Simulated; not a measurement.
Reactions of `CC1(F)OCO1`.

Isolated molecules relaxed with PBE0-D4/def2-TZVP; ΔE leaves out vibrations. CCSD(T)/CBS is the MP2 limit (def2-TZVPP, def2-QZVPP) plus CCSD(T) − MP2 in def2-TZVPP, frozen cores. This one scheme is used for every species, atoms too. DFT in def2-TZVPP. No spin–orbit coupling; open shells (•) take unrestricted orbitals. Spin–orbit coupling would lower the free atoms: a little for C, F, O. Elements past krypton have def2 core potentials. For Cd, Ge outer-core shells are correlated without core-valence functions, so the limit isn't a true one: a few kJ/mol of doubt a bond, and 10 to 20 or more in all where bonds break to atoms. Scalar relativity is left out up to krypton. Each species was taken in one conformer, which may not be the lowest.

```
                                                                    reaction  MP2/CBS(def2) (eV)  ωB97X-V (eV)  ωB97M-V (eV)  B2PLYP (eV)  CCSD(T)/CBS(def2) (eV)
                                         `CC1(F)OCO1` + H₂ → `FC1OCO1` + CH₄               -0.33         -0.36         -0.36        -0.44                   -0.36
                `CC1(F)OCO1` + `[NH2][Cd][OH]` → `C[O][Cd][NH2]` + `FC1OCO1`                1.12          0.98          1.01         0.95                    1.05
                                     `CC1(F)OCO1` + NH₃ → `CC1(N)OCO1` + H–F               -0.09          0.12          0.11         0.10                    0.00
`CC1(F)OCO1` + `[OH][Ge]([F])([F])[F]` → `C[O][Ge]([F])([F])[F]` + `FC1OCO1`                0.98          0.88          0.92         0.86                    0.92
                                `CC1(F)OCO1` → `FC1OCO1` + `[CH2]` (triplet)                4.99          4.97          4.89         4.73                    4.86
                                      `CC1(F)OCO1` → 3 C• + F• + 5 H• + 2 O•               47.99         46.88         46.89        46.11                   46.64
```

Largest T1 diagnostic: 0.016, for `C[O][Cd][NH2]`.

Wall times of runs on species here (2 to 13 atoms): PBE0-D4/def2-TZVPP single point (12 runs), 0.05 to 24 s each on 2 to 4 threads; CCSD(T)/def2-QZVPP single point (6 runs), 0.15 to 10 s each on 2 threads, plus one NVIDIA H100 GPU for one of the runs; PBE0-D4/def2-TZVP vibrational analysis (9 runs), 0.15 to 81 s each on 2 to 4 threads; CCSD(T)/def2-TZVPP single point (12 runs), 0.1 s to 4.7 min each on 2 to 4 threads, plus one NVIDIA H100 GPU for 2 of the runs. They ran on various AMD EPYC and Arm Neoverse processors (where recorded). Some hosts and some GPUs were shared with other jobs. The program was a development build.
